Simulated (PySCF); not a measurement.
## Bonding in `CC[Si@H](Cl)[SiH2][SiH2]NC`

Species: C3H14ClNSi3.
SMILES with atom numbers: `[CH3:1][CH2:2][Si@H:3]([Cl:4])[SiH2:5][SiH2:6][NH:7][CH3:8]` (hydrogens: H9, H10, H11 on C1; H12, H13 on C2; H14 on Si3; H15, H16 on Si5; H17, H18 on Si6; H19 on N7; H20, H21, H22 on C8)

Cartesian coordinates in Å at the GFN2-xTB level; atoms count from 1:
```xyz
22
C3H14ClNSi3 angstrom
C     -3.6091    0.7289    0.8948
C     -3.3120   -0.5047    0.0506
Si    -1.7117   -0.3141   -0.9738
Cl    -1.5188   -2.0431   -2.0647
Si     0.1848   -0.0241    0.3360
Si     2.1271   -1.1202   -0.3423
N      3.6072   -0.3577    0.1128
C      3.9224    0.9922   -0.2850
H     -3.7457    1.6023    0.2616
H     -2.7862    0.9329    1.5765
H     -4.5152    0.5892    1.4818
H     -3.2238   -1.3719    0.7094
H     -4.1645   -0.7043   -0.6032
H     -1.9728    0.7212   -1.9856
H      0.3932    1.4355    0.4479
H     -0.1677   -0.3734    1.7290
H      2.2010   -1.1878   -1.8079
H      2.2728   -2.4545    0.2449
H      3.9839   -0.5678    1.0248
H      5.0008    1.1554   -0.2429
H      3.4330    1.7455    0.3445
H      3.5910    1.1400   -1.3109
```

Bond orders from the PBE0/pcSseg-1 density (PySCF). The structure is a single GFN2-xTB conformer in the gas phase; no vibrational or solvent corrections.

Q: Where do the orders between heavy atoms depart from those drawn in the SMILES?

A: The largest departure is 0.173, at Si5–Si6 (drawn single, 0.827). Drawn single, order below 0.88: Si3–Si5 (0.855) and Si5–Si6 (0.827).

Q: Set the Mayer orders of the bonds between heavy atoms beside their lengths.

A: 
| bond | drawn as | length (Å) | Mayer order |
| --- | --- | --- | --- |
| C1–C2 | single | 1.524 | 1.048 |
| C2–Si3 | single | 1.910 | 0.922 |
| Si3–Cl4 | single | 2.053 | 0.921 |
| Si3–Si5 | single | 2.323 | 0.855 |
| Si5–Si6 | single | 2.331 | 0.827 |
| Si6–N7 | single | 1.726 | 0.998 |
| N7–C8 | single | 1.442 | 0.973 |

By pair of heavy elements: Si–Si: lowest Si5–Si6 (0.827, 2.331 Å), highest Si3–Si5 (0.855, 2.323 Å).

Q: And the bonds to hydrogen?

A: C–H: 0.94 to 0.97 (8 bonds); H–Si: 0.92 to 0.95 (5 bonds); H–N: 0.93 (1 bond).

Q: Sum the orders of all bonds at each heavy atom with more than one neighbour and set the sums beside the valence in the SMILES.

A: C1 3.940 (drawn 4), C2 3.853 (drawn 4), Si3 3.628 (drawn 4), Si5 3.532 (drawn 4), Si6 3.704 (drawn 4), N7 2.904 (drawn 3), C8 3.867 (drawn 4). Orders between atoms that aren't bonded are not in these sums.

The Mayer order sums products of elements of PS (density times overlap matrix) between the two atoms' basis functions, so it depends on the basis set.

Timing: the PBE0/pcSseg-1 NMR shielding run behind this (22 atoms in its input) took 82 s on one thread (processor not recorded).
